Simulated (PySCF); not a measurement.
# Electric field gradients of trans-Ru(CN)2(CO)4 (SMILES N#[C][Ru]([C]#N)(<-[C-]#[O+])(<-[C-]#[O+])(<-[C-]#[O+])<-[C-]#[O+])

Geometry:
```csv
atom,x (Å),y (Å),z (Å)
Ru1,0.002,-0.004,0.002
C2,-0.019,-0.023,2.057
N3,-0.033,-0.034,3.219
C4,0.022,0.013,-2.052
N5,0.031,0.024,-3.215
C6,1.962,-0.001,0.021
O7,3.091,0.002,0.031
C8,-1.957,-0.005,-0.020
O9,-3.086,-0.006,-0.035
C10,0.001,1.956,0.019
O11,0.000,3.085,0.028
C12,0.006,-1.964,-0.013
O13,0.011,-3.093,-0.021
```

Method: field gradients with picture change at PBE0/pcSseg-1 (x2c-TZVPall-2c with s functions decontracted on Ru), 2c X2C, spin–orbit coupling included (SNSO), isolated molecule, Gaussian nuclear model, PBE0-D3(BJ)/def2-SVP geometry; PySCF integrals, density fitting.

Quadrupole moments (barn): 17O -0.02558, 14N 0.02044.

Task: Give Vzz, the asymmetry η and eQq/h.

Result: 
| nucleus | atoms | Vzz (au) | η | eQq/h (MHz) |
| --- | --- | --- | --- | --- |
| 17O | O7/O9/O11/O13 | -0.398 | 0.42 | 2.39 |
| 14N | N3/N5 | -0.970 | 0.00 | -4.66 |

Task: What do the heavy atoms' gradients become without picture change?

Result: 
| atoms | with picture change | without |
| --- | --- | --- |
| Ru1 | -1.627 | -1.636 |

Vzz in au. Without picture change the untransformed operator acts on decoupled orbitals, whose amplitude near the nucleus is too large.

Time and hardware: the PySCF run behind this (13 atoms in its input) took 14 min (wall time) on one thread of Arm Neoverse V1, with a peak memory of 2.2 GiB. The host was shared, so the time is rough.
